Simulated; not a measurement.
Q: Coulomb parameter of the 5f shell of the uranium ion U+ in the model configuration [Rn] 5f1 6d2 7s2, as a second difference U = [E(n + 0.5) + E(n - 0.5) - 2 E(n)] / (0.5)^2 with all orbitals relaxed. "Bare": the charge of the atom changes with n. "Screened": the 6d shell takes up the change at fixed total charge, which measures U(5f,5f) + U(6d,6d) - 2 U(5f,6d). Calculated with a radial shooting solver on a logarithmic mesh with Libxc functionals: Dirac Kohn-Sham, PBE, spin-unpolarised, spherical densities, point nucleus; open shells are shared between the two j in proportion to 2j + 1. Estimate both.

A: U(bare) = 12.176 eV, U(screened by 6d) = 2.534 eV, against the Slater integral F0(5f,5f) = 18.522 eV with frozen orbitals.

Run times: 5 timed runs behind this needed 0.27 to 0.38 s of wall time each (median 0.33 s), on one thread (processor not recorded).
